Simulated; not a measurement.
Spin polarisation of the 3d5 shell in the manganese ion Mn+. Start: [Ar] 3d(up 2.5, down 2.5) 4s(up 0.5, down 0.5); electrons of 3d are moved from spin down to spin up, other shells keep equal spins. Calculated with a radial shooting solver on a logarithmic mesh with Libxc functionals: scalar-relativistic Kohn-Sham, LDA (Slater exchange, Perdew-Wang correlation), spin-polarised, spherical densities, point nucleus. Estimate the energy gained and the exchange splitting at a moment of 5 Bohr magnetons.

Answer. At moment 5 the spin-polarisation energy is -5.404 eV and the 3d exchange splitting 4.317 eV, that is 0.863 eV per Bohr magneton; E = -I m^2/4 would give I = 0.865 eV.

Time and hardware: of two timed runs behind this, the shorter took 0.2 s of wall time and the longer 0.22 s, on one thread (processor not recorded).
